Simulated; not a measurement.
Program: an electronic-structure code. Geometries: PBE0-D4/def2-TZVP. ΔE: electronic, gas phase. CCSD(T)/CBS adds triple-zeta CCSD(T) − MP2 to the extrapolated MP2 energy (def2 sets, frozen cores). This one scheme is used for every species. Functionals use def2-TZVPP. HSE06 is defined as in plane-wave codes. One conformer a species, not always the lowest.

`C#CBN` + H₂ → `BC#C` + NH₃  (hydrogenolysis of a B–N bond)

```json
{"level": "r2SCANh-D4", "ΔE (kJ/mol)": "124.3"}
{"level": "HSE06", "ΔE (kJ/mol)": "119.9"}
```

**Question.** What does CCSD(T)/CBS give? (Best estimate.)

**Answer.** The program gave: +120.7 kJ/mol. The listed levels differ from it by 3.6, -0.8 kJ/mol.

Largest T1 diagnostic among the species: 0.014.

From BLYP to BHLYP (50 % exact exchange), in def2-TZVPP and without D4, ΔE moves by −3.6 kJ/mol. At CCSD(T), def2-SVP lies +15.0 kJ/mol from the extrapolated value and def2-TZVPP +0.2 kJ/mol. The D4 term adds +5.2 kJ/mol with B3LYP and +2.8 kJ/mol with PBE0; it sums over pairs of atoms, weighted by their polarisabilities, and B3LYP, whose exchange is more repulsive, gets the larger term.

B3LYP here is the variant with VWN-RPA as its local correlation; programs differ in this.

CCSD(T)/CBS has its own doubt, a few kJ/mol and more with outer-core shells, so smaller differences from it don't rank the levels.

Wall times of runs on species here (2 to 8 atoms): CCSD(T)/def2-SVP single point (4 runs), 0.1 to 2 s each; r2SCANh-D4/def2-TZVPP single point (4 runs), 0.2 to 3.4 s each; CCSD(T)/def2-TZVPP single point (4 runs), 0.1 to 37 s each; PBE0-D4/def2-TZVP relaxation (4 runs), 0.15 to 43 s each. They ran on 2 threads of AMD EPYC 7R13 or Arm Neoverse V1 (where recorded). Some hosts were shared, and the program was a development build.
